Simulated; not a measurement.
Program: an electronic-structure code.

input.yaml

```yaml
crystal:
  periodic: [false, false, false]
  atoms:
    - { symbol: Hf, position_ang: [-0.093116, 0.035604, 0.702584] }
    - { symbol: Cl, position_ang: [-1.429149, -1.560758, 2.235641] }
    - { symbol: O, position_ang: [1.551772, -0.430639, -0.208996] }
    - { symbol: H, position_ang: [2.468765, -0.255283, -0.460468] }
    - { symbol: O, position_ang: [-1.007035, 1.513755, -0.125316] }
    - { symbol: H, position_ang: [-1.18798, 2.391085, -0.485851] }
    - { symbol: O, position_ang: [-1.191846, -1.607246, -0.177787] }
    - { symbol: H, position_ang: [-0.843711, -2.523762, -0.172605] }
    - { symbol: F, position_ang: [0.640302, 0.788744, 2.330299] }
magnetization:
  spin_polarized: true
  initial_magnetization: 1
basis:
  gaussian: { orbitals: def2-SVP }
hamiltonian:
  xc: pbe
neb:
  order_check: false
  images: 4
  f_tol: 0.05
  max_iterations: 8
  climbing: false
  final_atoms:
    - { symbol: Hf, position_ang: [-0.34512361, -0.09367702, 0.70276417] }
    - { symbol: Cl, position_ang: [1.70089888, 0.59326288, 2.17161746] }
    - { symbol: O, position_ang: [1.631845, -0.40873287, -0.04583366] }
    - { symbol: H, position_ang: [2.22530849, -1.14243505, 0.21347133] }
    - { symbol: O, position_ang: [-1.00344816, 1.57944564, 0.00534372] }
    - { symbol: H, position_ang: [-1.59200028, 2.15284727, -0.50350745] }
    - { symbol: O, position_ang: [-1.03844235, -1.52808573, -0.38944617] }
    - { symbol: H, position_ang: [-1.40938199, -2.27875046, -0.86793239] }
    - { symbol: F, position_ang: [-1.26165399, -0.52237467, 2.35102399] }
  initial_path:
    images:
      - { positions_ang: [[-0.093116, 0.035604, 0.702584], [-1.429149, -1.560758, 2.235641], [1.551772, -0.430639, -0.208996], [2.468765, -0.255283, -0.460468], [-1.007035, 1.513755, -0.125316], [-1.18798, 2.391085, -0.485851], [-1.191846, -1.607246, -0.177787], [-0.843711, -2.523762, -0.172605], [0.640302, 0.788744, 2.330299]] }
      - { positions_ang: [[-0.04559414, 0.03523677, 0.43219534], [-0.91273434, -1.02536852, 2.45330411], [1.73702971, -0.23175931, -0.34362677], [2.41214155, -0.5034407, -0.56922087], [-0.95952795, 1.62674818, -0.29793263], [-1.44627259, 2.07582404, -0.63347351], [-1.08522898, -1.59112205, -0.45585813], [-1.07817108, -2.35215738, -0.17361515], [0.28635982, 0.31753897, 3.2257286]] }
      - { positions_ang: [[0.00192773, 0.03486955, 0.16180668], [-0.39631968, -0.48997905, 2.67096723], [1.92228742, -0.03287963, -0.47825754], [2.35551809, -0.7515984, -0.67797373], [-0.91202091, 1.73974136, -0.47054925], [-1.70456517, 1.76056308, -0.78109602], [-0.97861197, -1.57499809, -0.73392926], [-1.31263117, -2.18055275, -0.1746253], [-0.06758236, -0.15366607, 4.1211582]] }
      - { positions_ang: [[-0.04847379, 0.00901334, 0.16184272], [0.22968989, -0.05917487, 2.65816252], [1.93830203, -0.0284984, -0.44562507], [2.30682679, -0.9290288, -0.54318587], [-0.91130354, 1.75287949, -0.44441731], [-1.78536923, 1.71291553, -0.78462731], [-0.94793123, -1.55916604, -0.77626109], [-1.42576536, -2.13155044, -0.31369077], [-0.44797355, -0.4158898, 4.1253032]] }
      - { positions_ang: [[-0.1967987, -0.04233184, 0.43230345], [0.96529439, 0.267044, 2.41488999], [1.78507351, -0.21861564, -0.24572937], [2.26606764, -1.03573192, -0.16485727], [-0.95737585, 1.66616256, -0.2195368], [-1.68868475, 1.9328814, -0.64406738], [-0.99318679, -1.54362588, -0.58285363], [-1.41757368, -2.20515045, -0.59081158], [-0.85481377, -0.46913224, 3.23816359]] }
      - { positions_ang: [[-0.34512361, -0.09367702, 0.70276417], [1.70089888, 0.59326288, 2.17161746], [1.631845, -0.40873287, -0.04583366], [2.22530849, -1.14243505, 0.21347133], [-1.00344816, 1.57944564, 0.00534372], [-1.59200028, 2.15284727, -0.50350745], [-1.03844235, -1.52808573, -0.38944617], [-1.40938199, -2.27875046, -0.86793239], [-1.26165399, -0.52237467, 2.35102399]] }
  n_images: 5
```

Run as:

```bash
$ dft run input.yaml --threads 4 --pin off --max-ram 5120MiB --backend cpu --events-out ev --progress --plain --runs-dir out
```

Question: Does this input run?

Answer: The program refused the input.

```
Error: YAML parse error: error: line 44 column 3: unknown field `n_images`, expected one of images, spring, climbing, order_check, relax_end_points, f_tol, exx_force_gate, max_iterations, max_displacement, density_extrapolation, optimiser, initial_path, freeze_fraction, magnetization_jump, magnetization_bend, levels_near_fermi, parallel_images, constraints, final_atoms
  --> <input>:44:3
   |
42 |       - { positions_ang: [[-0.1967987, -0.04233184, 0.43230345], [0…
43 |       - { positions_ang: [[-0.34512361, -0.09367702, 0.70276417], […
44 |   n_images: 5
   |   ^ unknown field `n_images`, expected one of images, spring, climbing, order_check, relax_end_points, f_tol, exx_force_gate, max_iterations, max_displacement, density_extrapolation, optimiser, initial_path, freeze_fraction, magnetization_jump, magnetization_bend, levels_near_fermi, parallel_images, constraints, final_atoms
```

Time and hardware: the PBE/def2-SVP path search behind this (9 atoms in its input) lasted 0.01 s of wall time on 4 threads of Arm Neoverse V2. The host was shared with other jobs. The program was a development build.
